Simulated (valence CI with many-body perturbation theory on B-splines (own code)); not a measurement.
Pa¹⁰⁺: magnetic and hyperfine properties of the levels

Level of theory: valence CI with perturbative core correlation (CI+MBPT): three valence electrons over a frozen Dirac-Fock core [Xe] 4f14 5d10, radial functions for each j: 7 s, 7 p, 7 d, 7 f, 4 g, 2 h, with the one-electron correlation potential Σ1 (screened to all orders), the two-electron term Σ2, the three-electron term Σ3, Breit, model QED; selected single and double excitations, second order for the rest, scaled by the run's own slope (own B-spline code, finite nucleus).

No measured levels were compared; by estimate levels hold to about 250 cm⁻¹ or 0.2 % of their energy and the worst to 1 %, as in measured heavy ions of charge 2 to 7; those with d or f electrons hold less well. Excitations out of the core, of the other parity, are not computed and may begin above about 65.8 eV (a cautious bound); beyond it only levels of the ground parity were kept, without lifetimes.

A/g_I is the dipole constant over the nuclear g factor μ/I (μ in nuclear magnetons, uniformly magnetised nucleus), B/Q the quadrupole constant per barn. Both hold the static response of the core; the bare values leave it out. Large factors of s and p1/2 electrons are usually good to 5 to 10 %; those of open d and f shells near neutrality can be off by tens of per cent, and small factors of p3/2, d and f electrons come from cancelling terms and can be off by a factor of two or in sign, in half-filled shells by more. B is blank for J = 1/2, where it vanishes, and for nearly pure S terms. Energies count from the lowest level.

Levels are named by their leading jj configuration (3d3/2^4 stands for four electrons in 3d with j = 3/2), which in mixed levels can hold well under half, so a name can repeat and another be missing. Letters in brackets count levels of one name in rising energy.

```csv
Level,E (eV),g,A/g_I (MHz),A/g_I bare,B/Q (MHz/b),B/Q bare
(6s^2 6p1/2) J=1/2,0.000,0.665,77400,72600,,
(6s^2 6p3/2) J=3/2,12.461,1.334,4800,4000,12300,10900
(5f5/2 6s^2) J=5/2,19.469,0.856,532,718,1620,1090
(6s 6p1/2^2) J=1/2,20.187,2.302,244000,227000,,
(5f7/2 6s^2) J=7/2,20.360,1.142,474,727,1970,1190
(6s 6p1/2 6p3/2) J=3/2 [a],29.974,1.671,57700,53100,10300,9160
(6s 6p1/2 6p3/2) J=5/2,31.710,1.381,69400,64400,4930,4310
(6s 6p1/2 6p3/2) J=3/2 [b],34.002,0.955,-6570,-6290,10600,9500
(6s 6p1/2 6p3/2) J=1/2,34.794,1.180,-80100,-75200,,
(5f5/2 6s 6p1/2) J=5/2 [a],36.992,0.703,-17200,-15800,961,481
(5f7/2 6s 6p1/2) J=7/2 [a],38.016,1.085,22700,21400,-1620,-1950
(5f7/2 6s 6p1/2) J=7/2 [b],38.679,1.216,34000,32000,-313,-734
(5f5/2 6s 6p1/2) J=3/2,38.700,0.614,-58800,-54600,-800,-944
(5f5/2 6s 6p1/2) J=5/2 [b],38.885,1.103,11900,11500,2770,2220
(5f7/2 6s 6p1/2) J=9/2,39.579,1.212,35600,33500,-5040,-5110
(5f7/2 6s 6p1/2) J=5/2,40.546,1.014,-19000,-17500,-695,-1030
(5f7/2 6s 6p1/2) J=7/2 [c],40.737,1.015,551,802,3540,2690
(6s 6p3/2^2) J=5/2,42.914,1.358,39500,36600,3140,2650
(6s^2 6d3/2) J=3/2,43.319,0.828,-3600,-3580,-324,-658
(6s^2 6d5/2) J=5/2,46.134,1.225,19200,17800,6230,5240
(6s 6p3/2^2) J=1/2,47.504,1.857,258000,241000,,
(6s 6p3/2^2) J=3/2,47.824,1.166,-41900,-39800,-4430,-4100
(5f5/2 6s 6p3/2) J=7/2 [a],49.377,1.158,26200,24400,2460,2050
(5f7/2 6s 6p3/2) J=9/2 [a],49.685,1.248,25700,24100,7030,5940
(5f5/2 6s 6p3/2) J=5/2 [a],49.696,1.099,11400,10600,-2910,-2600
(5f5/2 6s 6p3/2) J=3/2 [a],50.182,1.027,2460,2470,-5000,-4380
(5f7/2 6s 6p3/2) J=11/2,50.332,1.273,25000,23400,14200,12000
(5f5/2 6s 6p3/2) J=1/2,50.464,-0.003,-89300,-82400,,
(5f7/2 6s 6p3/2) J=7/2 [a],50.867,1.199,25200,23600,-3850,-3680
(5f7/2 6s 6p3/2) J=5/2 [a],51.337,1.042,-16500,-15200,-6370,-5880
(5f5/2 6s 6p3/2) J=9/2,51.826,1.141,29000,26900,9650,8200
(5f7/2 6s 6p3/2) J=3/2,53.187,0.815,-51500,-47300,3440,2890
(5f5/2 6s 6p3/2) J=5/2 [b],53.390,0.966,11500,10800,-7600,-6990
(5f5/2 6s 6p3/2) J=7/2 [b],53.493,0.963,-13200,-12300,8840,7610
(5f7/2 6s 6p3/2) J=7/2 [b],54.025,1.074,-13900,-12800,-6330,-6140
(5f7/2 6s 6p3/2) J=9/2 [b],54.350,1.124,-14300,-13200,12500,10600
(5f5/2 6s 6p3/2) J=3/2 [b],54.557,0.786,28500,27000,3180,2640
(6p1/2^2 6p3/2) J=3/2,54.731,1.331,4120,3120,10900,9630
(5f7/2 6s 6p3/2) J=5/2 [b],55.383,1.190,23700,22800,4950,4070
(5f5/2^2 6s) J=7/2,56.841,0.673,-27000,-25200,1450,938
```

Q: Take the isotope of mass number 231, with I = 3/2, μ = 1.99 μN and Q = -1.72 b. What is the hyperfine structure of (6s 6p1/2 6p3/2) J=3/2 [b]?

A: From the table A = -8720 MHz, B = -18200 MHz. Shifts from the centre of gravity in MHz: F = 0: 9950, F = 1: 19400, F = 2: 20200, F = 3: -24200.

Run time: the calculation behind this needed 3.9 min on one thread of Intel Xeon at 2.3 GHz. The host was shared with other jobs.
